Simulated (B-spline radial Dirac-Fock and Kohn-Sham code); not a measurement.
**Photoemission from Rf at Cu Kα (8047.8 eV), detector at θ = 90°, φ = 0°**

System: neutral rutherfordium, [Rn] 5f14 6d2 7s2 (predicted ground configuration). Method: Dirac-Hartree-Slater photoionisation with a Latter tail; cross sections with all multipoles, angular parameters from the dipole term and its interference with E2. Computed with a radial atomic solver. Thresholds are orbital energies of the model. For linearly polarised light dσ/dΩ = σ/(4π) [1 + β P₂(cos θ) + (δ + γ cos²θ) sin θ cos φ], with θ from the polarisation vector and φ the angle between the beam and the projection of the electron momentum on the plane normal to the polarisation. The dipole factor is 1 + βP₂ and the non-dipole term is the rest of the bracket. Open shells are filled statistically over j.

The run's input, task.json:

```json
{"items": [{
  "Z": 104,
  "q": 0,
  "cfg": [[1, 0, 2], [2, 0, 2], [2, 1, 6], [3, 0, 2], [3, 1, 6], [3, 2, 10], [4, 0, 2], [4, 1, 6], [4, 2, 10], [4, 3, 14], [5, 0, 2], [5, 1, 6], [5, 2, 10], [5, 3, 14], [6, 0, 2], [6, 1, 6], [6, 2, 2], [7, 0, 2]],
  "A": 267,
  "rrms": 5.9532,
  "do": "xps",
  "hv": [86.2, 100, 106.0, 130.0, 153.0, 160.0, 200, 222.0, 297.0, 520.0, 600, 696.0, 705.0, 800, 1253.6, 1420.0, 1520.0, 1540.0, 2830.0, 3200.0, 3640.0, 4100.0, 5830.0, 6000, 8047.8, 9251.7, 10900.0, 11100.0, 11800.0, 11900.0]
}]}
```

Launch: `python xray2_run.py task.json out`

| subshell | threshold (eV) | σ (kb) | β | γ | δ | dipole factor | non-dipole term | dσ/dΩ (kb/sr) |
| --- | --- | --- | --- | --- | --- | --- | --- | --- |
| 3p1/2 | 7738.1 | 10.5 | 0.66 | 0.63 | 0.366 | 0.672 | +0.366 | 0.865 |
| 3p3/2 | 6009.1 | 30.5 | 1.24 | 0.12 | 0.027 | 0.380 | +0.027 | 0.985 |
| 3d3/2 | 5336.0 | 38.6 | 1.07 | -0.19 | 0.076 | 0.467 | +0.076 | 1.67 |
| 3d5/2 | 5013.5 | 49.3 | 1.20 | 0.02 | 0.069 | 0.400 | +0.069 | 1.84 |
| 4s | 2237.0 | 2.77 | 1.57 | 0.61 | -0.010 | 0.213 | -0.010 | 0.0447 |
| 4p1/2 | 2034.3 | 3.71 | 1.66 | 0.08 | -0.022 | 0.169 | -0.022 | 0.0437 |
| 4p3/2 | 1554.2 | 8.57 | 1.64 | -0.06 | 0.014 | 0.178 | +0.014 | 0.131 |
| 4d3/2 | 1232.7 | 7.87 | 1.42 | 0.41 | 0.089 | 0.292 | +0.089 | 0.239 |
| 4d5/2 | 1149.2 | 10.1 | 1.35 | 0.58 | 0.078 | 0.323 | +0.078 | 0.322 |
| 4f5/2 | 724.3 | 2.75 | 1.00 | 1.24 | 0.265 | 0.500 | +0.265 | 0.167 |
| 4f7/2 | 700.3 | 3.29 | 0.95 | 1.28 | 0.270 | 0.524 | +0.270 | 0.208 |
| 5s | 534.8 | 0.856 | 1.61 | 0.38 | -0.012 | 0.197 | -0.012 | 0.0126 |
| 5p1/2 | 447.8 | 1.07 | 1.71 | 0.03 | -0.020 | 0.143 | -0.020 | 0.0104 |
| 5p3/2 | 318.3 | 2.29 | 1.70 | -0.03 | 0.017 | 0.152 | +0.017 | 0.0307 |
| 5d3/2 | 190.0 | 1.75 | 1.46 | 0.51 | 0.085 | 0.270 | +0.085 | 0.0493 |
| 5d5/2 | 170.9 | 2.20 | 1.36 | 0.67 | 0.076 | 0.318 | +0.076 | 0.0691 |
| 5f5/2 | 25.85 | 0.406 | 1.00 | 1.26 | 0.255 | 0.502 | +0.255 | 0.0245 |
| 5f7/2 | 22.61 | 0.473 | 0.94 | 1.30 | 0.262 | 0.528 | +0.262 | 0.0297 |
| 6s | 82.15 | 0.184 | 1.61 | 0.34 | -0.012 | 0.194 | -0.012 | 0.00266 |
| 6p1/2 | 54.49 | 0.197 | 1.72 | 0.02 | -0.020 | 0.138 | -0.020 | 0.00184 |
| 6p3/2 | 32.79 | 0.351 | 1.71 | -0.02 | 0.018 | 0.147 | +0.018 | 0.00459 |
| 6d3/2 | 4.78 | 0.0212 | 1.47 | 0.53 | 0.084 | 0.266 | +0.084 | 0.000590 |
| 6d5/2 | 3.72 | 0.0221 | 1.37 | 0.69 | 0.076 | 0.317 | +0.076 | 0.000691 |
| 7s | 7.35 | 0.0172 | 1.61 | 0.33 | -0.012 | 0.193 | -0.012 | 0.000248 |
